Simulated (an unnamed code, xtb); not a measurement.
Species: sum formula NH₄F, charge 0, multiplicity 1. SMILES: F.N
Structure (B3LYP-D3(BJ)/def2-TZVP (unnamed code) minimum search):
```
N
H 1 1.0140
H 1 1.0140 2 107.87
H 1 1.0140 2 107.87 3 -116.29
H 1 1.6757 2 111.02 3 121.86
F 5 0.9622 2 155.10 1 -180.00
```

Harmonic wavenumbers from GFN2-xTB (xtb, at its own minimum), cm⁻¹: 279, 280, 359, 886, 887, 1158, 1545, 1545, 2787, 3436, 3482, 3482.

Give the harmonic wavenumbers at B3LYP-D3(BJ)/def2-TZVP (unnamed code, finite differences of forces, unscaled).

264, 264, 284, 985, 985, 1129, 1663, 1663, 3273, 3469, 3585, 3585 cm⁻¹. Zero-point energy 30.2 kcal/mol.

From these and the geometry, give the ideal-gas thermochemistry at 298.15 K and 1 atm (rigid rotor, harmonic oscillator).

Point group C3v, rotational symmetry number 3. Rotational constants 186.6, 7.502, 7.502 GHz. S(trans) 36.76, S(rot) 18.77, S(vib) 5.04, S(elec, spin only) 0.00, S 60.6 cal/(mol K). H(298) - H(0) 3.30 kcal/mol; G - E(el) 15.5 kcal/mol.
